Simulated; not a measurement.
Gas-phase electronic energies from the program, PBE0-D4/def2-TZVP geometries. CCSD(T)/CBS adds triple-zeta CCSD(T) − MP2 to the extrapolated MP2 energy (def2 sets, frozen cores). Functionals use def2-TZVPP. B3LYP here is the variant with VWN-RPA as its local correlation; programs differ in this. One conformer a species, not always the lowest. Close contacts that the SMILES don't draw, and that count in the energies: H···Al 2.01 Å in `[AlH2][S][AlH][SiH3]`.

`CC(=S)[NH][AlH2]` + `[SiH3][AlH][SH]` → `[AlH2][S][AlH][SiH3]` + `CC(N)=S`  (ligand exchange at the Al–N bond)

```tsv
level	ΔE (kcal/mol)	difference from CCSD(T)/CBS
PBE-D4	-11.7	-2.8
r2SCAN-D4	-11.3	-2.4
PBE0-D4	-12.2	-3.3
B3LYP-D4	-7.1	1.8
ωB97X-V	-9.2	-0.3
ωB97M-V	-9.9	-1.0
B2PLYP	-6.6	2.3
PBE	-10.9	-2.0
r2SCAN	-11.2	-2.3
PBE0	-11.6	-2.7
B3LYP	-5.8	3.1
HF/def2-TZVPP	-4.1	4.8
MP2/def2-TZVPP	-8.4	0.5
SCS-MP2/def2-TZVPP	-6.7	2.2
CCSD/def2-TZVPP	-6.7	2.2
CCSD(T)/def2-TZVPP	-7.5	1.4
HF/def2-QZVPP	-4.0	4.9
MP2/def2-QZVPP	-9.2	-0.3
SCS-MP2/def2-QZVPP	-7.4	1.5
HF/CBS(def2)	-3.9	5.0
MP2/CBS(def2)	-9.8	-0.9
CCSD/CBS(def2)	-8.1	0.8
CCSD(T)/CBS	-8.9	0
```

Largest T1 diagnostic among the species: 0.017.

In def2-TZVPP, CCSD(T) changes the Hartree–Fock value by −3.4 kcal/mol (the triples alone add −0.8 kcal/mol) and MP2 changes it by −4.3 kcal/mol. The D4 term adds −1.3 kcal/mol with B3LYP and −0.6 kcal/mol with PBE0; it sums over pairs of atoms, weighted by their polarisabilities, and B3LYP, whose exchange is more repulsive, gets the larger term.

CCSD(T)/CBS has its own doubt, a few kJ/mol and more with outer-core shells, so smaller differences from it don't rank the levels.

Wall-clock times of runs on species here (8 to 11 atoms): PBE-D4/def2-TZVPP single point (4 runs), 2.1 to 6 s each; r2SCAN-D4/def2-TZVPP single point (4 runs), 4.2 to 13 s each; MP2/def2-QZVPP single point (4 runs), 12 to 48 s each; CCSD(T)/def2-TZVPP single point (4 runs), 26 s to 10 min each. They ran on 2 to 4 threads of Arm Neoverse V1 or Arm Neoverse V2. The hosts were shared with other jobs. The program was a development build.
